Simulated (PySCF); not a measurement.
Isomers of [C6H11OS]-.

All values: PBE0/pcSseg-1 (PySCF) at GFN2-xTB geometries, gas phase, one conformer each.

Problem. Rank by LUMO energy, highest first.
A. `[CH3:1][CH2:2][CH2:3][C:4](=[O:5])[C@@H:6]([CH3:7])[S-:8]` (charge -1) with C1–C2–C3–C4 174°, C2–C3–C4–O5 -49°, C3–C4–C6–C7 161°
B. `[CH2:1]=[C:2]([O:3][CH3:4])[C@H:5]([S-:6])[CH2:7][CH3:8]` (charge -1) with C1–C2–O3–C4 -160°, C1–C2–C5–S6 97°, C2–C5–C7–C8 -65°
C. `[CH3:1][CH2:2][CH2:3][O:4]/[C:5]([CH3:6])=[CH:7]/[S-:8]` (charge -1) with C1–C2–C3–O4 180°, C2–C3–O4–C5 180°, C3–O4–C5–C6 180°
D. `[CH2:1]=[CH:2][CH2:3][O:4][CH2:5][C@@H:6]([CH3:7])[S-:8]` (charge -1) with C1–C2–C3–O4 -144°, C2–C3–O4–C5 -153°, C3–O4–C5–C6 68°, O4–C5–C6–C7 157°
E. `[CH3:1][C@@H:2]([S-:3])[CH2:4][O:5][CH:6]1[CH2:7][CH2:8]1` (charge -1) with C1–C2–C4–O5 65°, C2–C4–O5–C6 68°, C4–O5–C6–C7 -173°
F. `[CH3:1][CH2:2][CH2:3][O:4]/[C:5]([CH3:6])=[CH:7]\[S-:8]` (charge -1) with C1–C2–C3–O4 179°, C2–C3–O4–C5 -161°, C3–O4–C5–C6 -144°

Solution. B (5.03 eV), A (4.88 eV), F (4.72 eV), E (4.50 eV), C (4.10 eV), D (3.81 eV).

Problem. Rank by the lowest Hirshfeld charge on any atom, highest value first.
A. `[CH2:1]=[C:2]([O-:3])[C:4]([CH3:5])([CH3:6])[CH2:7][SH:8]` (charge -1) with C1–C2–C4–C5 79°, C2–C4–C7–S8 -44°, C4–C7–S8–H -141°
B. `[CH3:1][CH2:2][CH2:3][O:4]/[C:5]([CH3:6])=[CH:7]\[S-:8]` (charge -1) with C1–C2–C3–O4 179°, C2–C3–O4–C5 -161°, C3–O4–C5–C6 -144°
C. `[CH3:1][S:2][CH2:3][CH2:4][CH2:5]/[CH:6]=[CH:7]/[O-:8]` (charge -1) with C1–S2–C3–C4 70°, S2–C3–C4–C5 -132°, C3–C4–C5–C6 64°, C4–C5–C6–C7 -99°
D. `[CH3:1][CH2:2][CH2:3][O:4]/[C:5]([CH3:6])=[CH:7]/[S-:8]` (charge -1) with C1–C2–C3–O4 180°, C2–C3–O4–C5 180°, C3–O4–C5–C6 180°
E. `[CH3:1][C@@H:2]([OH:3])[CH2:4][C@@H:5]1[CH2:6][C@H:7]1[S-:8]` (charge -1) with C1–C2–O3–H 169°, C1–C2–C4–C5 179°, C2–C4–C5–C6 158°
F. `[CH3:1][C@H:2]([S-:3])[CH2:4][C:5]1([OH:6])[CH2:7][CH2:8]1` (charge -1) with C1–C2–C4–C5 -174°, C2–C4–C5–O6 -66°, C4–C5–O6–H 33°

Solution. A (-0.332 e), C (-0.456 e), F (-0.481 e), B (-0.533 e), D (-0.580 e), E (-0.637 e).

Problem. Rank by the highest Hirshfeld charge on any atom, lowest value first.
A. `[CH3:1][C@@H:2]([OH:3])[CH2:4][C@@H:5]1[CH2:6][C@H:7]1[S-:8]` (charge -1) with C1–C2–O3–H 169°, C1–C2–C4–C5 179°, C2–C4–C5–C6 158°
B. `[CH3:1][C@H:2]([S-:3])[CH2:4][C:5]1([OH:6])[CH2:7][CH2:8]1` (charge -1) with C1–C2–C4–C5 -174°, C2–C4–C5–O6 -66°, C4–C5–O6–H 33°
C. `[CH3:1][C@@H:2]([OH:3])[CH2:4][C@@H:5]1[CH2:6][C@@H:7]1[S-:8]` (charge -1) with C1–C2–O3–H 100°, C1–C2–C4–C5 -174°, C2–C4–C5–C6 156°
D. `[CH3:1][CH2:2][CH2:3][C:4](=[O:5])[C@@H:6]([CH3:7])[S-:8]` (charge -1) with C1–C2–C3–C4 174°, C2–C3–C4–O5 -49°, C3–C4–C6–C7 161°
E. `[CH2:1]=[C:2]([O-:3])[C:4]([CH3:5])([CH3:6])[CH2:7][SH:8]` (charge -1) with C1–C2–C4–C5 79°, C2–C4–C7–S8 -44°, C4–C7–S8–H -141°

Solution. E (+0.039 e), C (+0.056 e), B (+0.069 e), D (+0.106 e), A (+0.130 e).

All values together:

```csv
SMILES,HOMO (eV),LUMO (eV),lowest IAO charge (e),highest IAO charge (e),lowest Hirshfeld charge (e),highest Hirshfeld charge (e)
C[C@@H](O)C[C@@H]1C[C@H]1[S-],0.18,4.61,-0.731 (S),+0.363 (H),-0.637 (S),+0.130 (H)
CCCO/C(C)=C\[S-],0.17,4.72,-0.594 (S),+0.149 (H),-0.533 (S),+0.040 (H)
CCCC(=O)[C@@H](C)[S-],-0.49,4.88,-0.581 (S),+0.338 (C),-0.451 (S),+0.106 (C)
C[C@@H](O)C[C@@H]1C[C@@H]1[S-],-0.39,5.06,-0.632 (S),+0.304 (H),-0.483 (S),+0.056 (H)
CCOCC1([S-])CC1,0.22,5.11,-0.728 (S),+0.151 (H),-0.576 (S),+0.031 (H)
C[C@@H]([S-])COC1CC1,0.27,4.50,-0.780 (S),+0.151 (H),-0.638 (S),+0.042 (H)
C=C(OC)[C@H]([S-])CC,-0.09,5.03,-0.714 (S),+0.229 (C),-0.553 (S),+0.069 (C)
C=C([O-])C(C)(C)CS,-0.41,4.88,-0.625 (O),+0.249 (C),-0.332 (O),+0.039 (C)
CSCCC/C=C/[O-],0.05,4.69,-0.674 (O),+0.190 (H),-0.456 (O),+0.045 (H)
C[C@H]([S-])CC1(O)CC1,-0.42,5.00,-0.645 (S),+0.289 (H),-0.481 (S),+0.069 (C)
CCCO/C(C)=C/[S-],0.43,4.10,-0.623 (S),+0.167 (H),-0.580 (S),+0.034 (H)
C=CCOC[C@@H](C)[S-],-0.07,3.81,-0.709 (S),+0.163 (H),-0.532 (S),+0.036 (H)
```

Conformers: `[CH3:1][C@@H:2]([OH:3])[CH2:4][C@@H:5]1[CH2:6][C@H:7]1[S-:8]` (charge -1) with C1–C2–O3–H 169°, C1–C2–C4–C5 179°, C2–C4–C5–C6 158°; `[CH3:1][CH2:2][CH2:3][O:4]/[C:5]([CH3:6])=[CH:7]\[S-:8]` (charge -1) with C1–C2–C3–O4 179°, C2–C3–O4–C5 -161°, C3–O4–C5–C6 -144°; `[CH3:1][CH2:2][CH2:3][C:4](=[O:5])[C@@H:6]([CH3:7])[S-:8]` (charge -1) with C1–C2–C3–C4 174°, C2–C3–C4–O5 -49°, C3–C4–C6–C7 161°; `[CH3:1][C@@H:2]([OH:3])[CH2:4][C@@H:5]1[CH2:6][C@@H:7]1[S-:8]` (charge -1) with C1–C2–O3–H 100°, C1–C2–C4–C5 -174°, C2–C4–C5–C6 156°; `[CH3:1][CH2:2][O:3][CH2:4][C:5]1([S-:6])[CH2:7][CH2:8]1` (charge -1) with C1–C2–O3–C4 -170°, C2–O3–C4–C5 66°, O3–C4–C5–S6 -90°; `[CH3:1][C@@H:2]([S-:3])[CH2:4][O:5][CH:6]1[CH2:7][CH2:8]1` (charge -1) with C1–C2–C4–O5 65°, C2–C4–O5–C6 68°, C4–O5–C6–C7 -173°; `[CH2:1]=[C:2]([O:3][CH3:4])[C@H:5]([S-:6])[CH2:7][CH3:8]` (charge -1) with C1–C2–O3–C4 -160°, C1–C2–C5–S6 97°, C2–C5–C7–C8 -65°; `[CH2:1]=[C:2]([O-:3])[C:4]([CH3:5])([CH3:6])[CH2:7][SH:8]` (charge -1) with C1–C2–C4–C5 79°, C2–C4–C7–S8 -44°, C4–C7–S8–H -141°; `[CH3:1][S:2][CH2:3][CH2:4][CH2:5]/[CH:6]=[CH:7]/[O-:8]` (charge -1) with C1–S2–C3–C4 70°, S2–C3–C4–C5 -132°, C3–C4–C5–C6 64°, C4–C5–C6–C7 -99°; `[CH3:1][C@H:2]([S-:3])[CH2:4][C:5]1([OH:6])[CH2:7][CH2:8]1` (charge -1) with C1–C2–C4–C5 -174°, C2–C4–C5–O6 -66°, C4–C5–O6–H 33°; `[CH3:1][CH2:2][CH2:3][O:4]/[C:5]([CH3:6])=[CH:7]/[S-:8]` (charge -1) with C1–C2–C3–O4 180°, C2–C3–O4–C5 180°, C3–O4–C5–C6 180°; `[CH2:1]=[CH:2][CH2:3][O:4][CH2:5][C@@H:6]([CH3:7])[S-:8]` (charge -1) with C1–C2–C3–O4 -144°, C2–C3–O4–C5 -153°, C3–O4–C5–C6 68°, O4–C5–C6–C7 157°.

Time and hardware: 12 timed runs behind this (PBE0/pcSseg-1 NMR shielding; inputs of 19 atoms) took 32 to 65 s of wall time each (median 41 s), on one thread of Intel Xeon Platinum 8259CL or Intel Xeon Platinum 8488C. The hosts were shared with other jobs, which can slow a run.
